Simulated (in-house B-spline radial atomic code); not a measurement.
## Es⁷⁶⁺: [Ne] 3s2 (3p1/2)2 (3p3/2)3 3d6 (with a hole in an inner shell)

Level of theory: Dirac-Hartree-Fock, average of the jj configuration, Fermi nucleus of rms radius 5.85048 fm; calculated with a radial B-spline atomic code at the basis-set limit.

Z_r = [3n² - l(l+1)]/(2<r>); Z_e = n√(-2ε); the last column is Slater's effective charge. Values are occupation-weighted means over j. An effective charge above Z reflects the relativistic contraction of the inner shells.

| shell | electrons | ε (eV) | <r> (bohr) | Z_r | Z_e | Slater |
| --- | --- | --- | --- | --- | --- | --- |
| 1s | 2 | -145670 | 0.0122 | 122.98 | 103.47 | 98.70 |
| 2s | 2 | -33005 | 0.05004 | 119.92 | 98.50 | 94.85 |
| 2p | 6 | -28389 | 0.04744 | 105.40 | 91.36 | 94.85 |
| 3s | 2 | -12486 | 0.1268 | 106.45 | 90.88 | 88.10 |
| 3p | 5 | -11261 | 0.1286 | 97.21 | 86.31 | 88.10 |
| 3d | 6 | -10025 | 0.1186 | 88.51 | 81.43 | 80.25 |

The least bound orbital is 3d5/2 at -9907 eV, while the most diffuse is 3p3/2 (<r> = 0.1355 bohr against 0.1207 bohr): energy order and size order differ.

For the 1s electron the small component carries 15.1 % of the norm, the zero-frequency Breit interaction raises the level by 650.6 eV, self-energy by 475.6 eV, and vacuum polarisation lowers it by 133 eV.

Timing: the calculation behind this took 0.29 s of wall time on one thread (processor not recorded).
